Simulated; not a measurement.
`CC(C)(C)c1cccnc1` + NH₃ → `Nc1cccnc1` + `CC(C)C`  (substitution at a C–C bond)

Program: an electronic-structure code. Geometries: PBE0-D4/def2-TZVP. ΔE: electronic, gas phase. CBS: MP2 limit from def2 TZ/QZ plus the TZ coupled-cluster correction, frozen cores. This one scheme is used for every species. Functionals use def2-TZVPP. B3LYP here is the variant with VWN-RPA as its local correlation; programs differ in this. HSE06 is defined as in plane-wave codes. Each species was taken in one conformer, which may not be the lowest.

```csv
level,ΔE (kJ/mol),difference from CCSD(T)/CBS
LDA (SPW92),-0.7,-25.0
PBE-D4,1.1,-23.2
revPBE-D4,7.8,-16.5
BLYP-D4,3.8,-20.5
PBE0-D4,5.9,-18.4
B3LYP-D4,5.6,-18.7
r2SCANh-D4,5.1,-19.2
r2SCAN0-D4,7.1,-17.2
HSE06-D4,5.0,-19.3
BHLYP-D4,8.9,-15.4
CAM-B3LYP-D4,6.0,-18.3
ωB97X-V,11.7,-12.6
ωB97M-V,15.0,-9.3
B2PLYP,3.7,-20.6
PBE-QIDH,12.4,-11.9
PBE,-11.2,-35.5
revPBE,-18.2,-42.5
BLYP,-19.5,-43.8
r2SCAN,-1.0,-25.3
B3LYP,-13.0,-37.3
r2SCANh,0.2,-24.1
r2SCAN0,1.8,-22.5
HSE06,-5.8,-30.1
BHLYP,-5.9,-30.2
LC-ωPBE,-0.2,-24.5
RPA@PBE/def2-TZVPP,23.4,-0.9
HF/def2-SVP,-14.9,-39.2
MP2/def2-SVP,17.2,-7.1
CCSD/def2-SVP,8.3,-16.0
CCSD(T)/def2-SVP,12.4,-11.9
HF/def2-TZVPP,-6.9,-31.2
MP2/def2-TZVPP,30.7,6.4
SCS-MP2/def2-TZVPP,23.5,-0.8
CCSD/def2-TZVPP,19.5,-4.8
HF/def2-QZVPP,-6.7,-31.0
MP2/def2-QZVPP,30.9,6.6
SCS-MP2/def2-QZVPP,23.6,-0.7
HF/CBS(def2),-6.7,-31.0
MP2/CBS(def2),30.9,6.6
CCSD/CBS(def2),19.7,-4.6
CCSD(T)/CBS,24.3,0
```

Largest T1 diagnostic among the species: 0.011.

From BLYP to BHLYP (50 % exact exchange), in def2-TZVPP and without D4, ΔE moves by +13.5 kJ/mol. In def2-TZVPP, CCSD(T) changes the Hartree–Fock value by +31.0 kJ/mol (the triples alone add +4.6 kJ/mol) and MP2 changes it by +37.6 kJ/mol.

CCSD(T)/CBS has its own doubt, a few kJ/mol and more with outer-core shells, so smaller differences from it don't rank the levels.

Wall times of runs on species here (4 to 23 atoms): BLYP-D4/def2-TZVPP single point (4 runs), 0.46 to 2.7 s each on 2 to 4 threads, plus one NVIDIA H100 GPU for 2 of the runs; PBE0-D4/def2-TZVP vibrational analysis (3 runs), 7.5 s to 1.8 min each on 2 to 4 threads, plus one NVIDIA H100 GPU for one of the runs. They ran on AMD EPYC 7R13 or Intel Xeon 6975P-C (where recorded). Some hosts and some GPUs were shared with other jobs. The program was a development build.
